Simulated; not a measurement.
Values are calculated unless marked as measured or tabulated.
All-electron atom: V3+ in [Ne] 3s2 3p5 3d2 4d1 (not the ground configuration). Code: a radial shooting solver on a logarithmic mesh with Libxc functionals. Model: scalar-relativistic Kohn-Sham, BP86, spin-unpolarised, spherical densities, point nucleus.

Radial electron density D(r) = 4 pi r^2 rho(r):

r (bohr),D(r) (e/bohr)
0.003283,1.034
0.004309,1.686
0.005656,2.709
0.007364,4.213
0.009666,6.480
0.01269,9.643
0.01665,13.75
0.02186,18.53
0.02869,23.25
0.03766,26.62
0.04943,27.33
0.06437,25.16
0.08449,21.80
0.1109,20.81
0.1456,24.24
0.1911,28.97
0.2508,28.30
0.3292,20.13
0.4321,11.26
0.5626,8.966
0.7385,10.73
0.9694,9.693
1.272,5.328
1.67,1.774
2.192,0.5237
2.877,0.3921
3.777,0.3222
4.918,0.1350
6.455,0.02107
8.473,0.001060

D(r) has 3 maxima, at r = 0.0460, 0.215, 0.800 bohr, and minima at 0.103, 0.536 bohr, inside which lie 2.13, 10.51 electrons.

The calculation behind this needed 0.08 s of wall time on one thread (processor not recorded).
